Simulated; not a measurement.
Total energies of `CB(O)C(=N)S`.

Z-matrix (Å, degrees):
```
C
B 1 1.566
H 1 1.095 2 110.7
H 1 1.095 2 110.7 3 -117.5
H 1 1.093 2 113.7 3 121.2
O 2 1.356 1 122.6 3 -120.9
C 2 1.597 1 125.0 3 59.2
H 6 0.960 2 113.9 1 -0.0
N 7 1.270 2 123.6 1 179.1
S 7 1.769 2 120.7 1 -0.8
H 9 1.021 7 109.4 2 0.1
H 10 1.340 7 97.1 2 -0.1
```

Charge 0, multiplicity 1. All single points use the PBE0-D4/def2-TZVP geometry. It is one conformer, not always the lowest. Basis def2-TZVPP.

RPA on PBE orbitals: Hartree–Fock energy of these orbitals -630.84492 Eh, correlation -1.69555 Eh (frozen core).

```csv
functional,energy without D4 (Eh),D4 term (kJ/mol)
LDA (SPW92),-629.63106,–
revPBE,-632.85466,-85.3
BLYP,-632.91904,-59.8
r2SCAN,-632.84166,-6.9
B3LYP,-633.02557,-43.5
r2SCANh,-632.82697,-7.3
r2SCAN0,-632.80636,-8.1
HSE06 (plane-wave form),-632.56473,-21.3
BHLYP,-632.86377,-31.8
CAM-B3LYP,-632.90005,-23.2
LC-ωPBE,-632.72758,–
ωB97X-V,-632.86661,–
ωB97M-V,-632.88817,–
PBE-QIDH,-632.46333,–
```

(1) Give the same for PBE, B97M-V, PBE0, B2PLYP. (Estimate.)

B3LYP takes the VWN-RPA correlation (the form of Gaussian; ORCA's B3LYP/G). HSE06 is the plane-wave form, built on full-range PBE exchange. The double hybrids freeze the cores in their second-order part.

## Answers

(1) The program gave:
```json
{"functional": "PBE", "energy without D4 (Eh)": "-632.53771", "D4 term (kJ/mol)": "-27.1"}
{"functional": "B97M-V", "energy without D4 (Eh)": "-632.88259", "D4 term (kJ/mol)": "–"}
{"functional": "PBE0", "energy without D4 (Eh)": "-632.58456", "D4 term (kJ/mol)": "-23.0"}
{"functional": "B2PLYP", "energy without D4 (Eh)": "-632.68473", "D4 term (kJ/mol)": "–"}
```

LC-ωPBE has ω = 0.4 bohr⁻¹.

Wall times of runs on this molecule (12 atoms): LC-wPBE/def2-TZVPP single point, 2.6 s; wB97X-V/def2-TZVPP single point, 7 s; PBE0-D4/def2-TZVPP single point, 9.5 s; B97M-V/def2-TZVPP single point, 16 s; PBE0-D4/def2-TZVP relaxation, 28 s; PBE0-D4/def2-TZVP vibrational analysis, 3 min. They ran on 4 threads of AMD EPYC 7R43. The hosts were shared, and the program was a development build.
